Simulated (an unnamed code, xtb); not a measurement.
# FGeHNTe: which of two structures lies lower

Structure a is a doublet given by its coordinates and structure b is a doublet given by its coordinates. Both are isolated molecules in the gas phase, relaxed with BLYP-D3(BJ)/def2-SVP.

a (Å):

```yaml
atoms:
  - { symbol: F, position_ang: [-0.1406, 1.1563, 0.5129] }
  - { symbol: Ge, position_ang: [1.1605, 2.3728, 0.4769] }
  - { symbol: N, position_ang: [0.7756, 3.1732, 2.1418] }
  - { symbol: Te, position_ang: [-0.6808, 2.7806, 3.5636] }
  - { symbol: H, position_ang: [1.3862, 3.9545, 2.4250] }
```

Close contacts (Å): F1–Ge2 1.78, Ge2–N3 1.89, N3–Te4 2.07, N3–H5 1.03.

b (Å):

```yaml
atoms:
  - { symbol: F, position_ang: [0.2548, 0.6497, 1.2655] }
  - { symbol: Ge, position_ang: [-0.6040, 0.8609, -0.2967] }
  - { symbol: N, position_ang: [-2.3102, 0.4957, 0.4232] }
  - { symbol: Te, position_ang: [-4.0595, 0.4980, -0.6700] }
  - { symbol: H, position_ang: [-2.4155, 0.2761, 1.4266] }
```

Close contacts (Å): F1–Ge2 1.80, Ge2–N3 1.89, N3–Te4 2.06, N3–H5 1.03.

Q: Estimate E(b) − E(a) at the level CCSD(T)/def2-SVP + ΔMP2/def2-TZVPP.

A: Calculated at CCSD(T)/def2-SVP + ΔMP2/def2-TZVPP: E(b) − E(a) = −7.94 kJ/mol, so structure b lies lower.

The same difference at several levels:

```json
{"level": "BLYP-D3(BJ)/def2-SVP", "geometry": "BLYP-D3(BJ)/def2-SVP", "E(b) − E(a) (kJ/mol)": "−6.00", "departure from the last row (kJ/mol)": "+1.94", "job, with rough time for the two": "optimisation, 57 s"}
{"level": "HF/def2-SVP", "geometry": "BLYP-D3(BJ)/def2-SVP", "E(b) − E(a) (kJ/mol)": "−6.12", "departure from the last row (kJ/mol)": "+1.81", "job, with rough time for the two": "part of the CCSD(T) run"}
{"level": "MP2/def2-SVP", "geometry": "BLYP-D3(BJ)/def2-SVP", "E(b) − E(a) (kJ/mol)": "−7.94", "departure from the last row (kJ/mol)": "0.00", "job, with rough time for the two": "part of the CCSD(T) run"}
{"level": "CCSD(T)/def2-SVP", "geometry": "BLYP-D3(BJ)/def2-SVP", "E(b) − E(a) (kJ/mol)": "−7.24", "departure from the last row (kJ/mol)": "+0.70", "job, with rough time for the two": "single point"}
{"level": "CCSD(T)/def2-SVP + ΔMP2/def2-TZVPP", "geometry": "BLYP-D3(BJ)/def2-SVP", "E(b) − E(a) (kJ/mol)": "−7.94", "departure from the last row (kJ/mol)": "", "job, with rough time for the two": "single point, 2 min"}
```

The levels shown agree on the order. The largest departure from CCSD(T)/def2-SVP + ΔMP2/def2-TZVPP is that of BLYP-D3(BJ)/def2-SVP, 1.94 kJ/mol. Levels run at GFN2-xTB geometries aren't shown. The last row adds to CCSD(T) the change of the MP2 difference between the two basis sets, here −0.70 kJ/mol.

With harmonic frequencies from BLYP-D3(BJ)/def2-SVP (ideal gas, rigid rotor, one conformer each, 298.15 K, 1 atm): the zero-point term adds −0.39 kJ/mol; ΔH is −8.05 and ΔG −9.30 kJ/mol.

Open shells are spin-unrestricted. The correlated steps freeze 15 core orbitals; the filled d shell of Ge and Te is correlated, in a basis made for valence electrons. Atoms past krypton carry core potentials in the def2 sets and no spin–orbit term is included. Codes used: unnamed code; the last row on 2 threads of Arm Neoverse V1 on a shared host.
